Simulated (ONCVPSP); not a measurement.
Building the ONCV potential for Zn (PBE, non-relativistic).

* Element: Zn (Z = 30)
* Generator: ONCVPSP 4.0.1
* Type: optimised norm-conserving Vanderbilt (ONCV)
* Functional: PBE
* Relativity: non-relativistic
* Frozen core: [Ar]
* Valence charge: 12
* Reference configuration: 3d10 4s2
* Partial waves: 4s: rc 2.30 bohr, ncon 4, nbas 7, qcut 3.4 1/bohr, 1 projector; p scattering state at 0.43 Ha: rc 2.35 bohr, ncon 4, nbas 9, qcut 3 1/bohr, 2 projectors, debl 0.4 Ha; 3d: rc 1.25 bohr, ncon 4, nbas 8, qcut 14.1 1/bohr, 2 projectors, debl 2.9 Ha
* Local potential: polynomial inside 1.00 bohr (lpopt 5, dvloc0 3 Ha)
* Core correction: Teter function fitted to the true core (icmod 2), fcfact 0.3

In the p channel the program set the typed energies aside and used 0.050, 0.450 Ha.

(1) Estimate the cutoffs (Ha) at which the residual kinetic energy of the hardest occupied pseudo-wave falls to 1 and 0.1 mHa per electron.

(2) What does a ghost test show?

(3) Which valence shell sets the plane-wave cutoff?

Results:

(1) 73 Ha and 82 Ha.

(2) Ghosts flagged at negative energy: s at -47.1 eV; GHOST(+) flagged for p at 91.8 eV. A true bound ghost makes a file unfit for plane-wave use.

(3) 3d: 73 Ha for 1 mHa per electron, against 5 Ha for 4s.

Its largest configuration-test error is -27 meV (3d10 4s0). 1 of 4 tests not solved or not reliable.

The ONCVPSP run behind this needed 2.5 s on one thread (processor not recorded).
